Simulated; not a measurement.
Input (wB97X/def2-TZVPD):

Input:
```yaml
crystal:
  periodic: [false, false, false]
  atoms:
    - {symbol: Na, position_ang: [-0.63922233, -0.48601573, -0.51518672]}
    - {symbol: O, position_ang: [0.71161054, 0.53681843, 0.57326082]}
    - {symbol: H, position_ang: [1.33856133, 1.05162562, 1.08096734]}
basis:
  gaussian:
    orbitals: def2-TZVPD
hamiltonian:
  xc: {name: wB97X}
total_charge: -1
magnetization: {spin_polarized: true, initial_magnetization: 1}
```

End of the output:

```
integrals: 0.03 GiB planned
553 factors; their error is unknown
integrals: 0.06 GiB planned
228 factors; integrals over basis functions are off by at most 3.7e-5 eV
mean field: 0.37 GiB planned
mean field evaluation 1: about -6479.0552 eV, gradient 1.6e1 eV
mean field evaluation 2: about -6478.9922 eV, gradient 2.0e1 eV
mean field evaluation 4: about -6480.2724 eV, gradient 8.1e-1 eV
mean field evaluation 8: about -6480.3089 eV, gradient 5.4e-2 eV
mean field evaluation 16: about -6480.3260 eV, gradient 2.6e-3 eV
mean field evaluation 32: about -6480.3260 eV, gradient 2.3e-5 eV
mean field -6480.32601841 eV, -238.1475886538 hartree, gradient 2.2e-5 eV, S^2 0.750447; 4 other end points of the search recorded, 0 dependent functions left out
reference -6480.32602193 eV, -238.1475887830 hartree; 11, 10 occupied and 73, 74 virtual orbitals, 553 factors
Total energy: -6480.32602193 eV, -238.1475887830 hartree
```
